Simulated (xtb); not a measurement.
Sulfolane anion, C$_{4}$H$_{8}$O$_{2}$S, charge -1, doublet, at the geometry of the source list (a state made from the parent by changing its charge; the spin is typed, not shown lowest). GFN2-xTB puts the singly occupied level at +2.1 eV: the extra electron is unbound here and held only by the minimal basis, so the energy and charges don't describe a stable gas-phase anion.

xtb was given this input:
```
$ xtb coord --gfn 2 --chrg -1 --uhf 1 --json

# file coord
$coord
      4.0699031546       2.3597010118      -0.8796675110  o
      2.1909484689       1.4688841167       0.8662504555  s
      2.5363904045       2.0690611339       3.4916469605  o
     -0.9707523102       2.4475732766      -0.1672407620  c
     -1.9823227047       0.0850376756      -1.4169166482  c
     -1.1134266326      -2.1605238783       0.1929410373  c
      1.7230522804      -1.9433943466       0.4646836540  c
     -2.0148259941       2.9691376870       1.5204736399  h
     -0.7730869576       4.0485492494      -1.4303337037  h
     -4.0372108927       0.1239660338      -1.5737639166  h
     -1.1884487598      -0.0876832922      -3.3138237321  h
     -1.6625810444      -3.9451812304      -0.6797344870  h
     -1.9968735959      -2.0477072286       2.0543212701  h
      2.4863126622      -2.8999737109       2.1076115468  h
      2.7332998667      -2.4874464978      -1.2364478033  h
$end
```

Q: Estimate the total energy that GFN2-xTB (xtb) returns for this input.

A: -24.0457 Eh

Q: Predict the partial charges in atom order from GFN2-xTB.

A: O1 -0.64, S2 0.70, O3 -0.64, C4 -0.15, C5 -0.04, C6 -0.04, C7 -0.15, H8 0.00, H9 0.00, H10 -0.02, H11 0.01, H12 -0.02, H13 0.01, H14 0.00, H15 0.00
